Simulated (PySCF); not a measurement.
Computed with B3LYP-D3(BJ)/def2-TZVP // r2SCAN-D4/def2-SVP (PySCF 2.14.0). Isolated molecules, 0 K electronic values unless said otherwise. One relaxed conformer stands for a flexible species; it need not be the lowest. B3LYP has the VWN-RPA correlation part, as in Gaussian. 

Reference species: [Hf(N(CH3)2)4] (neutral, multiplicity 1).

```json
{
  "HOMO": "-5.57 eV",
  "HOMO–LUMO gap": "5.68 eV",
  "charge on the central atom (Mulliken)": "1.01 e"
}
```

After one change: the HOMO drops by 1.27 eV; the HOMO–LUMO gap falls by 0.48 eV; the charge on the central atom (Mulliken) falls by 0.21 e.

What was changed between the two runs? The new species is one of these.
(A) [Hf(N(CH3)2)(H)3]
(B) [Hf(H)4]
(C) [Hf(N(CH3)2)2(H)2]

A, [Hf(N(CH3)2)(H)3]
